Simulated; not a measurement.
Isolated molecules relaxed with PBE0-D4/def2-TZVP; ΔE leaves out vibrations. CCSD(T)/CBS is the MP2 limit (def2-TZVPP, def2-QZVPP) plus CCSD(T) − MP2 in def2-TZVPP, frozen cores. This one scheme is used for every species. Functionals use def2-TZVPP. HSE06 is defined as in plane-wave codes. One conformer a species, not always the lowest.

`N=CBO` + SiH₄ → `N=CB[SiH3]` + H₂O  (formal exchange of groups at a B–O bond)

| level | ΔE (eV) |
| --- | --- |
| LDA (SPW92) | 2.00 |
| revPBE-D4 | 1.79 |
| PBE | 1.85 |
| r2SCAN0 | 1.93 |
| HSE06 | 1.86 |
| BHLYP | 2.01 |
| HF/def2-QZVPP | 2.00 |
| SCS-MP2/def2-QZVPP | 1.96 |

Task: What does CCSD(T)/CBS give? (An estimate is asked.)

Result: Computed: +1.88 eV. The listed levels differ from it by 0.12, -0.09, -0.03, 0.05, -0.02, 0.13, 0.12, 0.08 eV.

Task: What do rigid-rotor, harmonic-oscillator terms from PBE0-D4/def2-TZVP frequencies (298.15 K, 1 bar) make of the CCSD(T)/CBS value? (An estimate is asked.)

Result: Computed: ΔZPE = -0.06 eV, ΔH = +1.87 eV, ΔS = 41 J/(mol·K), ΔG = +1.75 eV. Modes under 50 cm⁻¹ make the entropy rough.

Largest T1 diagnostic among the species: 0.014.

From BLYP to BHLYP (50 % exact exchange), in def2-TZVPP and without D4, ΔE moves by +0.06 eV. The D4 term adds −0.03 eV with B3LYP and −0.02 eV with PBE0; it sums over pairs of atoms, weighted by their polarisabilities, and B3LYP, whose exchange is more repulsive, gets the larger term. Leaving LDA and LC-ωPBE aside and taking each functional with its dispersion term where it has one, the values, not all of them listed here, spread over 0.23 eV, from revPBE-D4 to CAM-B3LYP-D4. LDA lies +0.15 eV from PBE without D4.

B3LYP here is the variant with VWN-RPA as its local correlation; programs differ in this.

CCSD(T)/CBS has its own doubt, a few kJ/mol and more with outer-core shells, so smaller differences from it don't rank the levels.

Wall-clock times of runs on species here (3 to 10 atoms): PBE0-D4/def2-TZVPP single point (4 runs), 0.2 to 5.5 s each; PBE-D4/def2-TZVPP single point (4 runs), 0.25 to 6 s each; B3LYP-D4/def2-TZVPP single point (4 runs), 0.25 to 8.5 s each; CCSD(T)/def2-QZVPP single point (2 runs), 1.4 to 12 s each; CCSD(T)/def2-TZVPP single point (4 runs), 0.3 s to 2.6 min each; PBE0-D4/def2-TZVP vibrational analysis (4 runs), 0.8 s to 4 min each. They ran on 2 threads of Arm Neoverse N1 or Arm Neoverse V1 (where recorded). Some hosts were shared, and the program was a development build.
